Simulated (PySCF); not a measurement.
Isomers of C4F6, one GFN2-xTB conformer each. Single-point energies are computed at PBE0/pcSseg-1 (PySCF, gas phase, no added dispersion term), electronic only.

Question: Rank them by PBE0/pcSseg-1 energy, lowest first (kJ/mol).
A. CF3C≡CCF3, `FC(F)(F)C#CC(F)(F)F`
B. `[F:1][C:2]([F:3])=[C:4]([F:5])[C:6]([F:7])=[C:8]([F:9])[F:10]` with C2–C4–C6–F7 0° (hexafluoro-1,3-butadiene)

Answer: A (0.0), B (78.5).

As drawn, the lower has a C≡C bond, which the higher lacks; the higher has a C=C bond outside aromatic rings, which the lower lacks. GFN2-xTB itself gives, in the same order: 0.0, 6.8. Both levels put the same isomer lowest.

Q: Which frontier levels, dipoles and rotational constants go with these structures?

A: 
```json
{"SMILES": "FC(F)(F)C#CC(F)(F)F", "HOMO (eV, PBE0/pcSseg-1)": "-10.15", "LUMO (eV)": "-1.33", "dipole (D)": "0.00", "A, B, C (MHz)": "2866, 537.1, 537.1"}
{"SMILES": "FC(F)=C(F)C(F)=C(F)F", "HOMO (eV, PBE0/pcSseg-1)": "-7.09", "LUMO (eV)": "-1.19", "dipole (D)": "0.00", "A, B, C (MHz)": "2467, 833.2, 622.9"}
```

Cost: of two timed runs behind this (PBE0/pcSseg-1 NMR shielding; inputs of 10 atoms), the shorter took 18 s of wall time and the longer 19 s, on one thread (processor not recorded).
